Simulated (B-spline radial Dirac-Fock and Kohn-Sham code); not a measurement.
## Electron momentum distribution of Np³³⁺: Compton profiles

System: Np³³⁺ in the configuration 1s2 2s2 2p6 3s2 3p6 3d10 4s2 4p6 4d10 4f14.

Calculated with a radial B-spline solver, using the impulse approximation on configuration-average Dirac-Fock orbitals. pz is in atomic units of momentum; subshell profiles are per electron, for a selection of subshells; open shells are spread over both j values by their weights.

```
 pz   J total   J 2s1/2   J 4s1/2   J 4p3/2   J 4f7/2
  0     2.587    0.0262     0.111    0.0765    0.0445
0.6     2.581    0.0262     0.109    0.0765    0.0445
0.8     2.576    0.0262     0.107    0.0765    0.0445
  1     2.569    0.0261     0.104    0.0764    0.0445
1.2     2.562    0.0261     0.101    0.0762    0.0445
1.4     2.553    0.0261    0.0976    0.0760    0.0445
1.6     2.542    0.0260    0.0937    0.0757    0.0445
1.8     2.530    0.0260    0.0896    0.0753    0.0445
  2     2.516    0.0259    0.0851    0.0747    0.0445
2.5     2.474    0.0258    0.0733    0.0725    0.0445
  3     2.421    0.0255    0.0612    0.0690    0.0445
  4     2.281    0.0250    0.0396    0.0584    0.0442
  5     2.099    0.0244    0.0243    0.0447    0.0432
  7     1.659    0.0228    0.0128    0.0197    0.0379
 10     1.064    0.0197    0.0116   0.00643    0.0241
 15    0.5390    0.0140   0.00398   0.00510   0.00761
 20    0.3088   0.00884   0.00127   0.00196   0.00208
 30    0.1248   0.00276  0.000893  0.000401  0.000169
 40   0.06028  0.000923  0.000254  0.000353  1.83e-05
 60   0.01994  0.000623  3.75e-05  0.000109    < 1e-6
100  0.004767  0.000343  2.43e-05  8.14e-06    < 1e-6
```

J(0) = 2.587. The 4f7/2 subshell gives the largest part, 14 %.

Mean momentum ⟨p⟩ by subshell (a.u.): 1s1/2 114, 2s1/2 40.4, 2p1/2 52.4, 2p3/2 41.9, 3s1/2 20.0, 3p1/2 23.8, 3p3/2 20.7, 3d3/2 24.9, 3d5/2 23.9, 4s1/2 10.8, 4p1/2 12.2, 4p3/2 11.0, 4d3/2 12.4, 4d5/2 12.0, 4f5/2 13.3, 4f7/2 13.1.
